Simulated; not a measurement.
The input (input.yaml):

```yaml
crystal:
  lattice:
    - [7.53, 0.0, 0.0]
    - [-3.765, 6.521171, 0.0]
    - [0.0, 0.0, 12.0]
  atoms:
    - { symbol: B, position: [0.0, 0.0, 0.0833333] }
    - { symbol: "N", position: [0.2222222, 0.1111111, 0.0833333] }
    - { symbol: B, position: [0.0, 0.3333333, 0.0833333] }
    - { symbol: "N", position: [0.2222222, 0.4444444, 0.0833333] }
    - { symbol: B, position: [0.0, 0.6666667, 0.0833333] }
    - { symbol: "N", position: [0.2222222, 0.7777778, 0.0833333] }
    - { symbol: B, position: [0.3333333, 0.0, 0.0833333] }
    - { symbol: "N", position: [0.5555556, 0.1111111, 0.0833333] }
    - { symbol: B, position: [0.3333333, 0.3333333, 0.0833333] }
    - { symbol: "N", position: [0.5555556, 0.4444444, 0.0833333] }
    - { symbol: B, position: [0.3333333, 0.6666667, 0.0833333] }
    - { symbol: "N", position: [0.5555556, 0.7777778, 0.0833333] }
    - { symbol: B, position: [0.6666667, 0.0, 0.0833333] }
    - { symbol: "N", position: [0.8888889, 0.1111111, 0.0833333] }
    - { symbol: B, position: [0.6666667, 0.3333333, 0.0833333] }
    - { symbol: "N", position: [0.8888889, 0.4444444, 0.0833333] }
    - { symbol: B, position: [0.6666667, 0.6666667, 0.0833333] }
    - { symbol: "N", position: [0.8888889, 0.7777778, 0.0833333] }
    - { symbol: C, position: [-0.0045023, 0.6617271, 0.275] }
    - { symbol: O, position: [0.1708555, 0.782265, 0.2833333] }
    - { symbol: O, position: [-0.1798601, 0.5411892, 0.2833333] }
basis:
  ecutwfc: 420.0
kpoints:
  mp_grid: { grid: [2, 2, 1] }
hamiltonian:
  xc: pbe
  dispersion: d3bj
scf:
  occupations: { method: fermi_dirac, width: 0.02 }
  lower_state_search: "off"
relax:
  f_tol: 0.08
  max_steps: 25
  adjacent_minimum: "off"
```

Launched with:

```bash
$ dft run input.yaml --threads 1 --pin off --max-ram 3072MiB --backend cpu --events-out ev --progress --plain --runs-dir out
```

Hardware: 1 thread of Intel(R) Xeon(R) Platinum 8488C (Sapphire Rapids) (shared host).

Q: Roughly how long does this run take, and how much memory?

A: 82 s, with a peak of 0.78 GiB, for 12 ionic steps.
